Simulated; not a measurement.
The numbers below are computed, except where a source is named.
Es91+, 8 electrons, occupied as [He] 2s2 2p4.

Code: a radial shooting solver on a logarithmic mesh with Libxc functionals. Model: scalar-relativistic Kohn-Sham, PBEsol, spin-polarised, spherical densities, finite nucleus; open shells are filled with parallel spins first (spin-orbit coupling, left out, can overturn this in heavy ions); Fermi nuclear charge, rms radius 5.85 fm (estimated from 0.836 A^(1/3) + 0.57 fm).

Energy parts (eV):
part                       energy
total                  -522309.82
kinetic                 694557.35
electron-nucleus      -1234498.10
Hartree                  22089.67
exchange-correlation     -4458.74

Orbitals (lengths in bohr, moments of r in powers of bohr; r(max) is where P^2 peaks):
orbital  occ.  eigenvalue (eV)    r(max)      <r^2>  <1/r>       <r^4>
1s up       1        -150110.8  0.007062  0.0002107  140.9   1.302e-07
1s down     1        -150063.6  0.007060  0.0002106  141.0   1.300e-07
2s up       1        -36978.69   0.04248   0.003001  33.99  0.00001575
2s down     1        -36899.44   0.04250   0.003006  33.95  0.00001580
2p up       3        -31897.83   0.03689   0.002747  27.18  0.00001488
2p down     1        -31809.47   0.03692   0.002755  27.15  0.00001496
3s up       0        -15320.76    0.1151    0.01677  13.60   0.0004143
3s down     0        -15297.41    0.1152    0.01681  13.58   0.0004161
3p up       0        -13844.57    0.1170    0.01757  11.67   0.0004681
3p down     0        -13820.01    0.1172    0.01761  11.65   0.0004707

The highest occupied level is 2p down at -31809 eV. Summed over all electrons, <r^2> = 0.01743 bohr^2, which gives a Langevin (diamagnetic) susceptibility term of -0.0138 x 10^-6 cm^3/mol.

Time and hardware: the calculation behind this needed 0.08 s of wall time on one thread (processor not recorded).
